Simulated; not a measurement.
Tl V, configuration [Kr] 4d10 4f14 5p6 5d9 6p2 (not the ground configuration).

Method: scalar-relativistic Kohn-Sham, PBEsol, spin-unpolarised, spherical densities, point nucleus; computed with a radial shooting solver on a logarithmic mesh with Libxc functionals.

Energy parts (hartree):
part                       energy
total                 -20225.5794
kinetic                22785.9142
electron-nucleus      -50269.3146
Hartree                 7627.9321
exchange-correlation    -370.1111

Orbitals (lengths in bohr, moments of r in powers of bohr; <r^-3> diverges for s and p1/2):
| orbital | occ. | eigenvalue (hartree) | <r^-3> | <r^4> | <r> |
|---|---|---|---|---|---|
| 1s | 2 | -3148.704 | - | 3.754e-07 | 0.01631 |
| 2s | 2 | -562.7280 | - | 0.00005447 | 0.06875 |
| 2p | 6 | -484.3260 | 28140 | 0.00004490 | 0.06236 |
| 3s | 2 | -136.2433 | - | 0.001960 | 0.1776 |
| 3p | 6 | -113.6843 | 6498 | 0.002177 | 0.1793 |
| 3d | 10 | -90.32734 | 795.1 | 0.001671 | 0.1625 |
| 4s | 2 | -32.35691 | - | 0.04310 | 0.3916 |
| 4p | 6 | -24.96016 | 1589 | 0.05776 | 0.4175 |
| 4d | 10 | -16.29623 | 171.5 | 0.07795 | 0.4392 |
| 4f | 14 | -6.69970 | 34.45 | 0.1297 | 0.4643 |
| 5p | 6 | -5.06636 | 308.8 | 1.672 | 0.9760 |
| 5d | 9 | -2.65310 | 23.93 | 4.527 | 1.221 |
| 6p | 2 | -1.45770 | 52.67 | 50.57 | 2.317 |

The highest occupied level is 6p at -39.666 eV. Summed over all electrons, <r^2> = 41.70 bohr^2, which gives a Langevin (diamagnetic) susceptibility term of -33 x 10^-6 cm^3/mol.

Timing: the run behind this needed 0.12 s of wall time on one thread (processor not recorded).
